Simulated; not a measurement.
The first iterations of a band of CHBrOSi (5 atoms, charge 0, multiplicity 1).

The calculation used an electronic-structure code, RKS PBE0-D4/def2-SVP.

- movable images: 5
- climbing image: yes
- spring: 0.5 eV/Å²
- optimiser: quadratic models (default)
- start path: IDPP
- force threshold: 0.05 eV/Å
- iteration limit: 60
- end points: relaxed

Initial state:

```xyz
5
Properties=species:S:1:pos:R:3
O 0.889 0.737 0.834
C 0.440 0.025 -0.111
Si -0.012 -1.024 -1.421
Br -1.896 -1.402 -0.077
H 0.580 1.664 0.775
```

Final state:

```xyz
5
Properties=species:S:1:pos:R:3
O 0.270 1.399 0.035
C 0.297 0.177 -0.295
Si 0.384 -1.446 -0.909
Br -1.634 -1.683 0.262
H 0.684 1.554 0.907
```

| iteration | highest image above the first end (eV) | largest band force component (eV/Å) |
| --- | --- | --- |
| 1 | 1.122 | 2.369 |
| 2 | 0.947 | 0.643 |
| 3 | 0.914 | 0.550 |
| 4 | 0.885 | 0.450 |
| 5 | 0.829 | 0.495 |
| 6 | 0.790 | 0.469 |
| 7 | 0.743 | 0.552 |

Q: Does the band converge within its limit, and where does its top end?

A: It converged. It ended after 23 iterations with the highest image 0.427 eV above the first end. Another band between the same ends (5 images) ends at a top of the same energy, where a vibrational analysis finds 1 clearly imaginary mode.

Time of the run: 5.3 min on 1 CPU thread of a shared host.
